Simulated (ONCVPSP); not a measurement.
# Tl: ONCV pseudisation with PBEsol, scalar-relativistic reference atom.

Input for ONCVPSP 4.0.1:

```
# ATOM AND REFERENCE CONFIGURATION
# atsym  z   nc   nv     iexc    psfile
  Tl 81.00   10    5  -116133      upf
#
#   n    l    f
    1    0    2.00
    2    0    2.00
    2    1    6.00
    3    0    2.00
    3    1    6.00
    3    2   10.00
    4    0    2.00
    4    1    6.00
    4    2   10.00
    4    3   14.00
    5    0    2.00
    5    1    6.00
    5    2   10.00
    6    0    2.00
    6    1    1.00
#
# PSEUDOPOTENTIAL AND OPTIMIZATION
# lmax
    2
#
#   l,   rc,      ep,       ncon, nbas, qcut
    0    1.20    0.00    5   10    9.30
    1    1.40    0.00    4    8   12.20
    2    1.35    0.00    3    5    8.30
#
# LOCAL POTENTIAL
# lloc, lpopt,  rc(5),   dvloc0
    4    5    1.20   -1.00
#
# VANDERBILT-KLEINMAN-BYLANDER PROJECTORs
# l, nproj, debl
    0    2    2.50
    1    2    2.60
    2    2    1.20
#
# MODEL CORE CHARGE
# icmod, fcfact, rcfact
    0    0.00    0.00
#
# LOG DERIVATIVE ANALYSIS
# epsh1, epsh2, depsh
   -6.00    5.00    0.04
#
# OUTPUT GRID
# rlmax, drl
    6.00    0.01
#
# TEST CONFIGURATIONS
# ncnf
    4
# nvcnf
#   n    l    f
    5
    5    0    2.00
    5    1    6.00
    5    2   10.00
    6    0    2.00
    6    1    0.00
#
    5
    5    0    2.00
    5    1    6.00
    5    2   10.00
    6    0    1.00
    6    1    0.00
#
    5
    5    0    2.00
    5    1    6.00
    5    2   10.00
    6    0    0.00
    6    1    0.00
#
    5
    5    0    2.00
    5    1    6.00
    5    2    9.00
    6    0    2.00
    6    1    2.00
#
```

Command:

```bash
oncvpsp.x < Tl.dat > Tl.out
```

The program printed (shortened: citation, most of the input echo, consistency checks and plot data are left out):

```
ONCVPSP  (Optimized Norm-Conservinng Vanderbilt PSeudopotential)
scalar-relativistic version 4.0.1

test_data: must have ncon+3 <= nbas <= ncon+5, l=   2
 for nproj=2
ERROR: test_data found   1 ERROR; stopping
```

The run stopped because the input breaks a rule of the program on the basis size: nbas must lie between ncon + 3 and ncon + 5.

The run took about 0.01 s on one core of a shared server CPU.
